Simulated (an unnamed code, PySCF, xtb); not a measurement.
Reaction R1 → P1, each structure at its B3LYP-D3(BJ)/def2-TZVP stationary point, reached from a drawn start; harmonic modes at that level show minima.
R1, ClH7OSiSn (SMILES Cl.[SiH3][O][SnH3]) (charge 0, multiplicity 1):
```xyz
11

Si    -1.642    -0.558     0.214
O     -0.182     0.105    -0.159
Sn     1.670    -0.145     0.565
H     -2.000    -0.275     1.626
H     -2.655     0.034    -0.686
H     -1.610    -2.030     0.033
H      1.496    -1.310     1.802
H      2.575    -0.693    -0.766
H      2.113     1.395     1.136
Cl     0.293     2.184    -2.332
H     -0.058     1.291    -1.434
```
P1, ClH7OSiSn (SMILES [OH][SnH3].[SiH3]Cl) (charge 0, multiplicity 1):
| atom | x (Å) | y (Å) | z (Å) |
|---|---|---|---|
| Si | -1.9184 | -0.5864 | -0.7657 |
| Cl | -0.4455 | -1.8519 | -1.5153 |
| H | -3.1891 | -1.3338 | -0.8755 |
| H | -1.9714 | 0.6321 | -1.5871 |
| H | -1.6324 | -0.3051 | 0.6511 |
| O | 0.7358 | 1.0558 | -0.5147 |
| Sn | 1.6920 | 0.5522 | 1.1571 |
| H | 0.9831 | 0.4931 | -1.2565 |
| H | 3.3600 | 0.4246 | 0.7943 |
| H | 1.0543 | -0.9331 | 1.7157 |
| H | 1.3316 | 1.8526 | 2.1968 |

P less R. No zero-point or thermal terms; no spin–orbit coupling. One arrangement of each flexible species, with no search for the lowest. No counterpoise correction.

Cores are frozen in the correlated methods. In cc and def2 sets filled d and f shells under p-block atoms count as core. CBS: X⁻³ extrapolation of the correlation energy, Hartree–Fock from the larger set.

The values were computed with the unnamed code (Gaussian basis) for Hartree–Fock, density functionals and correlated methods; PySCF for the D3/D4 terms; xtb for the GFN methods. All values are computed, each at the level named. Elements past Kr take the def2 small-core potentials, without spin–orbit coupling.

```csv
level,reaction energy (kcal/mol)
GFN2-xTB,6.54
HF/def2-SVPD,4.86
PBE-D4/def2-TZVPPD,3.75
revPBE-D4/def2-TZVPPD,3.24
wB97X-V/def2-TZVPPD,4.62
B2PLYP-D3(BJ)/def2-TZVPPD,6.05
"MP2/CBS(def2-TZVPPD, def2-QZVPPD)",5.36
CCSD/def2-SVPD,5.43
CCSD/def2-TZVPPD,[?]
```

Task: Some entries are withheld; supply them.

Result: 
- CCSD/def2-TZVPPD, reaction energy (kcal/mol): 6.01

The unnamed code is a first-principles code.
